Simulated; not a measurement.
Reactions of `[NH2][Ge]1([OH])[CH2][O]1`.

Gas-phase electronic energies from the program, PBE0-D4/def2-TZVP geometries. CCSD(T)/CBS adds triple-zeta CCSD(T) − MP2 to the extrapolated MP2 energy (def2 sets, frozen cores). This one scheme is used for every species, atoms too. DFT in def2-TZVPP. No spin–orbit coupling; open shells (•) take unrestricted orbitals. Spin–orbit coupling would lower the free atoms: a little for C, O; clearly for Ge. Bonds to Br, Ge are less sure, by a few kJ/mol each and by 10 to 20 or more in all where they break to atoms, as the def2 sets lack core-valence functions. Scalar relativity is left out up to krypton. One conformer a species, not always the lowest.

```csv
reaction,CCSD(T)/CBS(def2) (kJ/mol)
`[NH2][Ge]1([OH])[CH2][O]1` + `[BH2][GeH]([CH3])[F]` → `[OH][Ge]1([F])[CH2][O]1` + `[BH2][GeH]([CH3])[NH2]`,36
`[NH2][Ge]1([OH])[CH2][O]1` → C• + Ge• + 5 H• + N• + 2 O•,?
`[NH2][Ge]1([OH])[CH2][O]1` → `N[C](=O)[GeH2][OH]`,?
`[NH2][Ge]1([OH])[CH2][O]1` + H–F → `[OH][Ge]1([F])[CH2][O]1` + NH₃,-27
`[NH2][Ge]1([OH])[CH2][O]1` + H₂ → `[OH][GeH]1[CH2][O]1` + NH₃,-2
`[NH2][Ge]1([OH])[CH2][O]1` + `N[SiH](Cl)Br` → `[OH][GeH]1[CH2][O]1` + `N[Si](N)(Cl)Br`,-57
```

Task: Fill in the missing values. (Estimate.)

Result: the program gave: `[NH2][Ge]1([OH])[CH2][O]1` → C• + Ge• + 5 H• + N• + 2 O•: +3594.8 kJ/mol; `[NH2][Ge]1([OH])[CH2][O]1` → `N[C](=O)[GeH2][OH]`: -53.3 kJ/mol.

Largest T1 diagnostic: 0.015, for `N[C](=O)[GeH2][OH]`.

Wall times of runs on species here (2 to 12 atoms): PBE0-D4/def2-TZVPP single point (11 runs), 0.05 to 4.6 s each; CCSD(T)/def2-TZVPP single point (11 runs), 0.1 s to 4 min each. They ran on 2 to 4 threads of various AMD EPYC, Arm Neoverse and Intel Xeon processors (where recorded). Some hosts were shared with other jobs. The program was a development build.
